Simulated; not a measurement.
The gradient vanishes at this geometry of InHF.

```xyz
3

In     0.0000     0.0000    -0.0295
H      0.0000     0.0000     2.0491
F      0.0000     0.0000    -2.0196
```
Charge 0, spin multiplicity 2.

Task: Minimum or saddle, according to r2SCAN0/def2-TZVP with def2 ECPs, unrestricted?

Result: Saddle of order 2, 449i, 449i cm⁻¹. Modes (cm⁻¹): 449i, 449i, 518, 650. The lowest imaginary mode moves mainly H2. Stepping along it and relaxing lowers the energy by 17.1 kcal/mol: it rearranges (formed In1–H2), and the centre is bent, 113°, SMILES [F][InH] (that point against this one: H–In 1.77 against 2.08 Å; sorted bond angles differing by up to 67°, perhaps another electronic state), and the point group is then Cs (minimum). At the final point <S²> = 0.76. Spin–orbit coupling is left out, which matters for heavy atoms.
